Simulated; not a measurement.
Reactions of diethylzinc (DEZ).

Isolated molecules relaxed with PBE0-D4/def2-TZVP; ΔE leaves out vibrations. CCSD(T)/CBS is the MP2 limit (def2-TZVPP, def2-QZVPP) plus CCSD(T) − MP2 in def2-TZVPP, frozen cores. This one scheme is used for every species. DFT in def2-TZVPP. Triplets are unrestricted, without spin–orbit coupling. For Ga, Ge outer-core shells are correlated without core-valence functions, which leaves a few kJ/mol of doubt a bond. Scalar relativity is left out up to krypton. Each species was taken in one conformer, which may not be the lowest.

```tsv
reaction	CCSD(T)/CBS(def2) (eV)
`C[CH2][Zn][CH2]C` + `N[SiH2][GaH2]` → `CN[SiH2][GaH2]` + `C[CH2][Zn][CH3]`	0.19
`C[CH2][Zn][CH2]C` + H₂S → `C[CH2][Zn][SH]` + `CC`	-1.43
`C[CH2][Zn][CH2]C` + BH₃ → `[BH2][Zn][CH2]C` + `CC`	-0.10
`C[CH2][Zn][CH2]C` + H₂ → `C[CH2][ZnH]` + `CC`	-0.49
`C[CH2][Zn][CH2]C` → `C[CH2][Zn][CH3]` + `[CH2]` (triplet)	4.30
`C[CH2][Zn][CH2]C` + `FC1=C[SiH2]1` → `C[CH2][Zn][F]` + `CCC1=C[SiH2]1`	?
`C[CH2][Zn][CH2]C` + `[OH][Ga]([F])[F]` → `C[CH2][Zn][F]` + `C[CH2][Ga]([OH])[F]`	-0.55
`C[CH2][Zn][CH2]C` + H₂ → `C[CH2][Zn][CH3]` + CH₄	-0.91
`C[CH2][Zn][CH2]C` + H–F → `C[CH2][Zn][F]` + `CC`	?
`C[CH2][Zn][CH2]C` + `C[NH][GeH]([OH])[Cl]` → `C[NH][GeH]([Cl])[O]C` + `C[CH2][Zn][CH3]`	?
```

(1) Fill in the missing values. (Best estimate.)

Largest T1 diagnostic: 0.015, for `C[CH2][Zn][F]`.

## Answers

(1) The calculation gave: `C[CH2][Zn][CH2]C` + `FC1=C[SiH2]1` → `C[CH2][Zn][F]` + `CCC1=C[SiH2]1`: -1.99 eV; `C[CH2][Zn][CH2]C` + H–F → `C[CH2][Zn][F]` + `CC`: -1.28 eV; `C[CH2][Zn][CH2]C` + `C[NH][GeH]([OH])[Cl]` → `C[NH][GeH]([Cl])[O]C` + `C[CH2][Zn][CH3]`: +0.38 eV.

Wall-clock times of runs on species here (2 to 15 atoms): PBE0-D4/def2-TZVPP single point (21 runs), 0.05 to 11 s each on 2 to 4 threads, plus one NVIDIA H100 GPU for 2 of the runs; PBE0-D4/def2-TZVP vibrational analysis (17 runs), 0.15 s to 7.7 min each on 2 to 4 threads, plus one NVIDIA H100 GPU for 3 of the runs. They ran on various AMD EPYC and Arm Neoverse processors (where recorded). Some hosts and some GPUs were shared, and the program was a development build.
